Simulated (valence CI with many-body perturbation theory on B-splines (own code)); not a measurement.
Values are calculated unless marked as measured or tabulated.
**Level structure of Hs XXXVII**

Method: valence CI with perturbative core correlation (CI+MBPT): four valence electrons over a frozen Dirac-Fock core [Xe] 4f14, a basis of 9 s, 9 p, 10 d, 8 f, 5 g, 3 h, 1 i functions for each j, with the one-electron correlation potential Σ1 (screened to all orders), the two-electron term Σ2, the three-electron term Σ3, Breit, model QED; selected single and double excitations, second order for the rest (own B-spline code, finite nucleus).

No measured spectrum was set against this ion. As an estimate, large intervals hold to a few tenths of a per cent, small ones and those within an open d or f shell to about a per cent. The list stops below the first excitations out of the core. Only levels of the ground parity were solved; by the run's estimate the other parity begins above the list, which can be wrong where configurations are misplaced.

Levels 1 to 31 of 31, with energies above the lowest level, (5d3/2^4) J=0. "Leading %" is the weight of the configuration and term that name the level; weights of strongly mixed levels are sums over their largest components and can fall short. In the jj column 3d3/2^4 stands for four electrons in 3d with j = 3/2.

```tsv
No.	Configuration	Term	J	E (cm⁻¹)	Leading %	Leading jj	Second component
1	5d⁴	³P	0	0	61	5d3/2^4 (99 %)	24 % 5d⁴ ⁵D
2	5d⁴	⁵D	1	233070	55	5d3/2^3 5d5/2 (99 %)	45 % 5d⁴ ³P
3	5d⁴	³F	4	265050	27	5d3/2^3 5d5/2 (99 %)	26 % 5d⁴ ¹G
4	5d⁴	⁵D	2	271520	26	5d3/2^3 5d5/2 (98 %)	20 % 5d⁴ ¹D
5	5d⁴	³F	3	278820	31	5d3/2^3 5d5/2 (98 %)	20 % 5d⁴ ³G
6	5d⁴	⁵D	2	487390	59	5d3/2^2 5d5/2^2 (98 %)	14 % 5d⁴ ³P
7	5d⁴	⁵D	0	488400	67	5d3/2^2 5d5/2^2 (99 %)	24 % 5d⁴ ¹S
8	5d⁴	³H	4	497700	40	5d3/2^2 5d5/2^2 (99 %)	32 % 5d⁴ ⁵D
9	5d⁴	⁵D	3	500190	48	5d3/2^2 5d5/2^2 (98 %)	28 % 5d⁴ ³G
10	5d⁴	³H	5	511700	66	5d3/2^2 5d5/2^2 (100 %)	34 % 5d⁴ ³G
11	5d⁴	¹I	6	521270	56	5d3/2^2 5d5/2^2 (100 %)	44 % 5d⁴ ³H
12	5d⁴	³D	1	521830	45	5d3/2^2 5d5/2^2 (98 %)	38 % 5d⁴ ³P
13	5d⁴	³F	3	528830	45	5d3/2^2 5d5/2^2 (99 %)	23 % 5d⁴ ³G
14	5d⁴	³G	4	533280	51	5d3/2^2 5d5/2^2 (99 %)	41 % 5d⁴ ¹G
15	5d⁴	³F	2	535540	34	5d3/2^2 5d5/2^2 (99 %)	29 % 5d⁴ ³P
16	5d⁴	³F	2	565840	54	5d3/2^2 5d5/2^2 (99 %)	28 % 5d⁴ ³P
17	5d⁴	³F	4	577320	64	5d3/2^2 5d5/2^2 (99 %)	30 % 5d⁴ ¹G
18	5d⁴	¹D	2	607810	50	5d3/2^2 5d5/2^2 (98 %)	24 % 5d⁴ ³P
19	5d⁴	¹S	0	648690	55	5d3/2^2 5d5/2^2 (95 %)	44 % 5d⁴ ³P
20	5d⁴	⁵D	4	753280	42	5d3/2 5d5/2^3 (98 %)	23 % 5d⁴ ³H
21	5d⁴	³F	3	755110	39	5d3/2 5d5/2^3 (99 %)	36 % 5d⁴ ⁵D
22	5d⁴	³D	1	767070	44	5d3/2 5d5/2^3 (99 %)	30 % 5d⁴ ³P
23	5d⁴	³G	5	773340	66	5d3/2 5d5/2^3 (100 %)	34 % 5d⁴ ³H
24	5d⁴	³H	6	776200	56	5d3/2 5d5/2^3 (100 %)	44 % 5d⁴ ¹I
25	5d⁴	³F	2	790310	45	5d3/2 5d5/2^3 (98 %)	36 % 5d⁴ ³P
26	5d⁴	³D	3	795760	36	5d3/2 5d5/2^3 (99 %)	29 % 5d⁴ ¹F
27	5d⁴	¹S	0	812060	67	5d3/2 5d5/2^3 (94 %)	28 % 5d⁴ ³P
28	5d⁴	³P	1	828130	86	5d3/2 5d5/2^3 (99 %)	10 % 5d⁴ ³D
29	5d⁴	³F	3	830040	62	5d3/2 5d5/2^3 (100 %)	34 % 5d⁴ ¹F
30	5d⁴	¹G	4	832830	61	5d3/2 5d5/2^3 (99 %)	25 % 5d⁴ ³F
31	5d⁴	¹D	2	838940	53	5d3/2 5d5/2^3 (96 %)	27 % 5d⁴ ³P
```

The ionisation energy to 5d³ ²D3/2 of the next ion comes out as 1255.2 eV (NIST: 1253 ± 5 eV (theoretical)). All 31 levels together are meant to be complete up to 972150 cm⁻¹.

Time and hardware: the calculation behind this needed 2.5 min of wall time on one thread of Arm Neoverse V1. The host was shared with other jobs.
